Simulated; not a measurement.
Rg, 111 electrons, occupied as [Rn] 5f14 6d10 7s1 (a chosen configuration; the ground configuration is not known). Method: scalar-relativistic Kohn-Sham, PBEsol, spin-polarised, spherical densities, point nucleus; open shells are filled with parallel spins first (spin-orbit coupling, left out, can overturn this in heavy ions); computed with a radial shooting solver on a logarithmic mesh with Libxc functionals.

Normalised radial functions P(r) = r R(r), r in bohr:

| r | 6d up |
|---|---|
| 0.002498 | 0.0003 |
| 0.002932 | 0.0004 |
| 0.003413 | 0.0006 |
| 0.004005 | 0.0009 |
| 0.004662 | 0.0013 |
| 0.005471 | 0.0019 |
| 0.00637 | 0.0028 |
| 0.007475 | 0.0042 |
| 0.008702 | 0.0061 |
| 0.01021 | 0.0090 |
| 0.01189 | 0.0129 |
| 0.01395 | 0.0187 |
| 0.01624 | 0.0263 |
| 0.01906 | 0.0371 |
| 0.02219 | 0.0506 |
| 0.02604 | 0.0689 |
| 0.03031 | 0.0902 |
| 0.03557 | 0.1164 |
| 0.04141 | 0.1433 |
| 0.0486 | 0.1707 |
| 0.05657 | 0.1909 |
| 0.06639 | 0.1991 |
| 0.07729 | 0.1870 |
| 0.0907 | 0.1460 |
| 0.1056 | 0.0772 |
| 0.1239 | -0.0218 |
| 0.1442 | -0.1266 |
| 0.1693 | -0.2217 |
| 0.1971 | -0.2675 |
| 0.2313 | -0.2411 |
| 0.2692 | -0.1364 |
| 0.3159 | 0.0383 |
| 0.3678 | 0.2198 |
| 0.4316 | 0.3616 |
| 0.5025 | 0.3942 |
| 0.5897 | 0.2941 |
| 0.6865 | 0.0875 |
| 0.8056 | -0.1938 |
| 0.9378 | -0.4581 |
| 1.101 | -0.6752 |
| 1.281 | -0.7922 |
| 1.503 | -0.8178 |
| 1.75 | -0.7665 |
| 2.054 | -0.6612 |
| 2.391 | -0.5384 |
| 2.806 | -0.4066 |
| 3.267 | -0.2925 |
| 3.834 | -0.1929 |
| 4.463 | -0.1211 |
| 5.237 | -0.0686 |
| 6.097 | -0.0366 |
| 7.155 | -0.0169 |
| 8.329 | -0.0072 |

6d up: eigenvalue -6.538 eV, 3 radial nodes at r = 0.120, 0.306, 0.723 bohr, <r> = 1.87 bohr, 90 % of the charge inside 2.90 bohr.

Time and hardware: the calculation behind this took 0.43 s of wall time on one thread (processor not recorded).
